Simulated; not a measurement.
Reactions of `FCOCCCl`.

Isolated molecules relaxed with PBE0-D4/def2-TZVP; ΔE leaves out vibrations. CBS: MP2 limit from def2 TZ/QZ plus the TZ coupled-cluster correction, frozen cores. This one scheme is used for every species. Functionals use def2-TZVPP. B3LYP here is the variant with VWN-RPA as its local correlation; programs differ in this. Elements past krypton have def2 core potentials. For Se, Te outer-core shells are correlated without core-valence functions, which leaves a few kJ/mol of doubt a bond. Scalar relativity is left out up to krypton. Each species was taken in one conformer, which may not be the lowest.

```tsv
reaction	B3LYP-D4 (eV)	CCSD/CBS(def2) (eV)	ωB97X-V (eV)	B2PLYP (eV)	CCSD(T)/CBS(def2) (eV)
`FCOCCCl` → `COC(F)CCl`	-0.07	-0.07	-0.08	-0.07	-0.08
`FCOCCCl` + H₂ → `COCCCl` + H–F	-0.57	-0.72	-0.54	-0.61	-0.69
`FCOCCCl` + CH₄ → `CCOCCCl` + H–F	0.04	-0.12	0.03	0.02	-0.13
`FCOCCCl` + H₂ → `CCOCF` + HCl	-0.86	-0.92	-0.86	-0.91	-0.87
`FCOCCCl` + `C=[Se]` → `ClCC=[Se]` + `COCF`	-0.11	-0.05	-0.05	-0.10	-0.07
`FCOCCCl` + H–F → `FCCOCF` + HCl	0.15	0.24	0.14	0.16	0.27
`FCOCCCl` + H₂Te → `ClC[TeH]` + `COCF`	0.21	0.21	0.28	0.21	0.19
`FCOCCCl` + H–F → `FCCCl` + `OCF`	0.05	0.11	0.05	0.04	0.14
`FCOCCCl` → `COC(C)(F)Cl`	-0.13	-0.12	-0.17	-0.12	-0.16
`FCOCCCl` + `CCCl` → `CC(Cl)CCCl` + `OCF`	-0.40	-0.49	-0.42	-0.41	-0.51
```

Largest T1 diagnostic: 0.015, for `C=[Se]`.

Wall times of runs on species here: PBE0-D4/def2-TZVP vibrational analysis (17 runs), 0.15 s to 8.4 min each. They ran on 2 to 4 threads of various AMD EPYC, Arm Neoverse and Intel Xeon processors (where recorded), plus one NVIDIA H100 GPU for 2 of the runs. Some shared hosts and GPUs; development build.
